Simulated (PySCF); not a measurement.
**Telling isomers of C5H7FSi2 apart by NMR**

Single conformer, rapidly exchanging positions averaged, gas phase, relativity neglected. Coordinates at the GFN2-xTB level; shieldings: GIAO PBE0/pcSseg-1; PySCF 2.14.0 with density-fitted response routines.

δ = σ(ref) − σ, references computed at the same level: TMS for 1H (σref 31.72) and 13C (σref 186.93). Splittings of carbon signals by F and P are missing where no couplings were computed. Where no couplings were computed, multiplicities follow the n + 1 count of equivalent neighbours, and m marks all less simple cases (inequivalent or close neighbours, rings, F or P nearby). Shifts are as computed. Against solution values, carbons near 30 ppm lie about +3 ppm off and those near 130 ppm about +5 ppm. Of 1309 compounds with measured shifts, 239 miss one by over three times the rms of a fit or turn the order of signals round; such compounds aren't used in these exercises.

(1) Tabulate the signals of `FCC#C[SiH2]C#C[SiH3]`, `C#C[SiH2][SiH2]C#CCF`, `CC#C[SiH2]C#C[SiH2]F` and their relative energies.

(2) What is the quickest way to tell FCC#C[SiH2]C#C[SiH3] from C#C[SiH2][SiH2]C#CCF?

(3) What is the quickest way to tell FCC#C[SiH2]C#C[SiH3] from CC#C[SiH2]C#C[SiH2]F?

(4) What is the quickest way to tell C#C[SiH2][SiH2]C#CCF from CC#C[SiH2]C#C[SiH2]F?

Results:

(1) 
```json
{"SMILES": "FCC#C[SiH2]C#C[SiH3]", "carbon types": "4×C 1×CH2", "δC": "114.5, 113.8, 109.8, 92.9, 74.0", "δH": "5.39 (m, 2H), 4.81 (s, 2H), 4.25 (s, 3H)", "E rel. (kcal/mol)": "50.3"}
{"SMILES": "C#C[SiH2][SiH2]C#CCF", "carbon types": "3×C 1×CH 1×CH2", "δC": "112.2, 106.7, 92.7, 82.8, 74.0", "δH": "5.34 (m, 2H), 4.48 (m, 2H), 4.45 (m, 2H), 1.92 (t, 1H)", "E rel. (kcal/mol)": "56.6"}
{"SMILES": "CC#C[SiH2]C#C[SiH2]F", "carbon types": "4×C 1×CH3", "δC": "117.1, 115.0, 114.0, 78.1, 6.2", "δH": "5.15 (m, 2H), 4.79 (s, 2H), 2.10 (s, 3H)", "E rel. (kcal/mol)": "0.0"}
```

Energies are electronic energies at PBE0/pcSseg-1 on these geometries, without zero-point or thermal terms, each for the one conformer computed, which needn't be the lowest.

(2) Both give the same number of carbon signals, but DEPT or the intensities differ. The first has an alkyne carbon (C) at 109.8 ppm, the second a terminal alkyne carbon (CH) at 106.7 ppm. Their most deshielded carbons lie at 114.5 and 112.2 ppm.

(3) Both give the same number of carbon signals, but DEPT or the intensities differ. The first has a propargylic sp3 CH2 bonded to F at 74.0 ppm, the second a propargylic methyl carbon (CH3) at 6.2 ppm. Their most deshielded carbons lie at 114.5 and 117.1 ppm.

(4) Both give the same number of carbon signals, but DEPT or the intensities differ. The first has a terminal alkyne carbon (CH) at 106.7 ppm, the second a propargylic methyl carbon (CH3) at 6.2 ppm. Their most deshielded carbons lie at 112.2 and 117.1 ppm.

Cost: 3 timed runs behind this (PBE0/pcSseg-1 NMR shielding; inputs of 15 atoms) needed 29 to 50 s of wall time each, on one thread of Arm Neoverse N1 or Arm Neoverse V2. The hosts were shared, so the times are rough.
